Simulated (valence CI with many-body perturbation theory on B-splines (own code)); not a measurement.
**Energy levels of Rg⁷⁹⁺**

Calculated by relativistic CI+MBPT: four valence electrons over a frozen Dirac-Fock core [Ar] 3d10, a basis of 11 s, 11 p, 10 d, 8 f, 5 g, 2 h functions for each j, with the one-electron correlation potential Σ1 (screened to all orders), the two-electron term Σ2, the three-electron term Σ3, Breit, model QED; selected single and double excitations, second order for the rest, scaled by the run's own slope (own B-spline code, finite nucleus).

The last digits are not significant, and no measured levels were compared; by estimate large intervals hold to a few tenths of a per cent, small ones and those within an open d or f shell to about a per cent. Among the levels kept, up to 620 cm⁻¹ of a level comes from second order outside the variational space, and about a tenth of that is noise between levels of different J, which matters for small intervals. The start configuration was taken from a lighter ion of the sequence.

Levels 46 to 90 of 176, with energies above the lowest level, (4s^2 4p1/2^2) J=0. "Leading %" is the weight of the configuration and term that name the level; weights of strongly mixed levels are sums over their largest components and can fall short, so below about 35 % the name and the second component can differ from the true leading terms, or belong to a minority configuration. In the jj column 3d3/2^4 stands for four electrons in 3d with j = 3/2.

| No. | Configuration | Term | J | E (eV) | Leading % | Second component | Leading jj |
| --- | --- | --- | --- | --- | --- | --- | --- |
| 46 | 4s4p²4d | ¹F | 3 | 2317.6 | 27 | 23 % 4s4p²4d ³G | 4s 4p1/2 4p3/2 4d3/2 (99 %) |
| 47 | 4s4p²4d | ³D | 1 | 2319.5 | 25 | 14 % 4s4p²4d ³P | 4s 4p1/2 4p3/2 4d3/2 (99 %) |
| 48 | 4s4p²4d | ³D | 2 | 2322.4 | 31 | 17 % 4s4p²4d ⁵P | 4s 4p1/2 4p3/2 4d3/2 (96 %) |
| 49 | 4s4p²4d | ³D | 1 | 2323.4 | 36 | 23 % 4s4p²4d ⁵P | 4s 4p1/2 4p3/2 4d3/2 (99 %) |
| 50 | 4s4p²4d | ³F | 3 | 2323.6 | 25 | 22 % 4s4p²4d ³G | 4s 4p1/2 4p3/2 4d3/2 (99 %) |
| 51 | 4s4p²4d | ³D | 1 | 2346.7 | 36 | 27 % 4s4p²4d ¹P | 4s 4p1/2 4p3/2 4d3/2 (99 %) |
| 52 | 4s4p²4d | ³F | 2 | 2348.7 | 30 | 18 % 4s4p²4d ¹D | 4s 4p1/2 4p3/2 4d3/2 (91 %) |
| 53 | 4s4p²4d | ³P | 0 | 2351.3 | 68 | 16 % 4s4p²4d ¹S | 4s 4p1/2 4p3/2 4d3/2 (84 %) |
| 54 | 4s²4d² | ³F | 2 | 2423.1 | 62 | 24 % 4s²4d² ¹D | 4s^2 4d3/2^2 (90 %) |
| 55 | 4s4p²4d | ⁵D | 4 | 2439.1 | 46 | 34 % 4s4p²4d ⁵F | 4s 4p1/2 4p3/2 4d5/2 (100 %) |
| 56 | 4s²4d² | ³P | 0 | 2439.9 | 57 | 33 % 4s²4d² ¹S | 4s^2 4d3/2^2 (90 %) |
| 57 | 4s4p²4d | ³G | 5 | 2457.6 | 64 | 35 % 4s4p²4d ⁵F | 4s 4p1/2 4p3/2 4d5/2 (99 %) |
| 58 | 4s4p²4d | ³P | 2 | 2458.4 | 35 | 17 % 4s4p²4d ⁵P | 4s 4p1/2 4p3/2 4d5/2 (98 %) |
| 59 | 4s4p²4d | ³F | 3 | 2468.0 | 39 | 28 % 4s4p²4d ⁵P | 4s 4p1/2 4p3/2 4d5/2 (98 %) |
| 60 | 4s4p²4d | ³D | 3 | 2475.4 | 62 | 10 % 4s4p²4d ⁵D | 4s 4p1/2 4p3/2 4d5/2 (98 %) |
| 61 | 4s4p²4d | ³P | 1 | 2477.7 | 33 | 29 % 4s4p²4d ³D | 4s 4p1/2 4p3/2 4d5/2 (98 %) |
| 62 | 4s4p²4d | ³F | 4 | 2479.9 | 39 | 37 % 4s4p²4d ¹G | 4s 4p1/2 4p3/2 4d5/2 (97 %) |
| 63 | 4s4p²4d | ¹D | 2 | 2482.0 | 33 | 16 % 4s4p²4d ³F | 4s 4p1/2 4p3/2 4d5/2 (97 %) |
| 64 | 4s4p²4d | ³D | 3 | 2487.0 | 42 | 25 % 4s4p²4d ³F | 4s 4p1/2 4p3/2 4d5/2 (98 %) |
| 65 | 4s4p²4d | ³F | 4 | 2490.6 | 60 | 23 % 4s4p²4d ³G | 4s 4p1/2 4p3/2 4d5/2 (95 %) |
| 66 | 4s4p²4d | ³D | 1 | 2492.5 | 36 | 23 % 4s4p²4d ¹P | 4s 4p1/2 4p3/2 4d5/2 (97 %) |
| 67 | 4s4p²4d | ³S | 1 | 2503.4 | 29 | 17 % 4s4p²4d ³D | 4s 4p1/2 4p3/2 4d5/2 (98 %) |
| 68 | 4s4p²4d | ³P | 0 | 2503.8 | 53 | 41 % 4s4p²4d ¹S | 4s 4p1/2 4p3/2 4d5/2 (96 %) |
| 69 | 4s4p²4d | ³D | 2 | 2505.7 | 39 | 26 % 4s4p²4d ¹D | 4s 4p1/2 4p3/2 4d5/2 (95 %) |
| 70 | 4s4p²4d | ¹F | 3 | 2507.5 | 46 | 26 % 4s4p²4d ³F | 4s 4p1/2 4p3/2 4d5/2 (96 %) |
| 71 | 4s4p²4d | ³P | 2 | 2510.4 | 44 | 17 % 4s4p²4d ³F | 4s 4p1/2 4p3/2 4d5/2 (97 %) |
| 72 | 4p³4d | ³D° | 2 | 2522.4 | 29 | 18 % 4p³4d ³F° | 4p1/2^2 4p3/2 4d3/2 (92 %) |
| 73 | 4p³4d | ³P° | 0 | 2528.8 | 61 | 22 % 4p³4d ⁵D° | 4p1/2^2 4p3/2 4d3/2 (93 %) |
| 74 | 4p³4d | ³D° | 1 | 2533.6 | 35 | 27 % 4p³4d ³P° | 4p1/2^2 4p3/2 4d3/2 (96 %) |
| 75 | 4p³4d | ³F° | 3 | 2534.9 | 27 | 22 % 4p³4d ³G° | 4p1/2^2 4p3/2 4d3/2 (97 %) |
| 76 | 4s²4d² | ³F | 3 | 2571.9 | 49 | 23 % 4s²4p4f ³F | 4s^2 4d3/2 4d5/2 (49 %) |
| 77 | 4s²4d² | ¹G | 4 | 2574.1 | 39 | 26 % 4s²4p4f ³G | 4s^2 4d3/2 4d5/2 (48 %) |
| 78 | 4s4p4d² | ⁵G° | 2 | 2577.4 | 52 | 35 % 4s4p4d² ³F° | 4s 4p1/2 4d3/2^2 (96 %) |
| 79 | 4s²4p4f | ³F | 2 | 2581.8 | 24 | 23 % 4s²4d² ³P | 4s^2 4d3/2 4d5/2 (49 %) |
| 80 | 4s²4d² | ³P | 1 | 2590.6 | 83 | 12 % 4s²4p4f ³D | 4s^2 4d3/2 4d5/2 (83 %) |
| 81 | 4s²4d² | ³F | 3 | 2590.6 | 45 | 23 % 4s²4p4f ³F | 4s^2 4p3/2 4f5/2 (50 %) |
| 82 | 4s²4p4f | ³D | 1 | 2593.3 | 87 | 11 % 4s²4d² ³P | 4s^2 4p3/2 4f5/2 (87 %) |
| 83 | 4s²4p4f | ³D | 2 | 2593.9 | 26 | 25 % 4s²4p4f ³F | 4s^2 4p3/2 4f5/2 (52 %) |
| 84 | 4s4p4d² | ³G° | 3 | 2594.7 | 26 | 22 % 4s4p4d² ⁵G° | 4s 4p1/2 4d3/2^2 (98 %) |
| 85 | 4s²4d² | ¹G | 4 | 2607.0 | 33 | 31 % 4s²4p4f ³G | 4s^2 4p3/2 4f5/2 (48 %) |
| 86 | 4s4p4d² | ³P° | 0 | 2611.9 | 51 | 40 % 4s4p4d² ⁵D° | 4s 4p1/2 4d3/2^2 (94 %) |
| 87 | 4s4p4d² | ³D° | 1 | 2621.9 | 28 | 16 % 4s4p4d² ⁵F° | 4s 4p1/2 4d3/2^2 (99 %) |
| 88 | 4s4p4d² | ³D° | 1 | 2624.0 | 31 | 18 % 4s4p4d² ⁵F° | 4s 4p1/2 4d3/2^2 (97 %) |
| 89 | 4s4p4d² | ³D° | 2 | 2629.1 | 28 | 15 % 4s4p4d² ⁵F° | 4s 4p1/2 4d3/2^2 (95 %) |
| 90 | 4s²4p4f | ³G | 5 | 2637.7 | 99 |  | 4s^2 4p3/2 4f7/2 (99 %) |

Where two levels of one J and parity lie close, their mixing, g and order are uncertain.

The run behind this took 2.2 min (wall time) on one thread of AMD EPYC 7R43 (Zen 3). The host was shared with other jobs.
